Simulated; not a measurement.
# Ligand exchange: C2H6SZn + C2H7BS → CH4S2Zn + C3H9B

Gas-phase species: C2H6SZn `C[S][Zn][CH3]`, singlet; C2H7BS `CCBS`, singlet; CH4S2Zn `C[S][Zn][SH]`, singlet; C3H9B `CBCC`, singlet. The partners trade CH3 for SH: Zn–CH3 and B–SH bonds give way to Zn–SH and B–CH3.

Shapes, held fixed at every level: PBE0-D4/def2-TZVP. Flexible molecules stand in one conformer, not always the lowest. Programs: an electronic-structure code. Electronic energies: no zero-point or thermal term.

Task: Estimate ΔE of this reaction.

Result: wB97M-V/def2-TZVPP gives ΔE = -20.3 kJ/mol; the levels span -27.9 to -11.1. The median of the levels is -19.5. No measured value is set beside it here. Relativity is left out for Zn.

```csv
level,kind,ΔE (kJ/mol)
PBE-D4/def2-TZVPP,GGA,-11.1
r2SCAN-D4/def2-TZVPP,meta-GGA,-18.0
B3LYP-D4/def2-TZVPP,global hybrid,-18.8
BHLYP-D4/def2-TZVPP,global hybrid,-27.9
PBE0-D4/def2-TZVPP,global hybrid,-18.8
r2SCAN0-D4/def2-TZVPP,global hybrid,-23.0
wB97X-V/def2-TZVPP,range-separated hybrid,-21.0
wB97M-V/def2-TZVPP,range-separated hybrid,-20.3
```

Timing: 35 timed runs behind this (inputs of 8 to 13 atoms) took 2.1 s to 4.3 min of wall time each (median 4.7 s), on 2 to 4 threads of Arm Neoverse V2 (where recorded). Some hosts were shared, and the program was a development build.
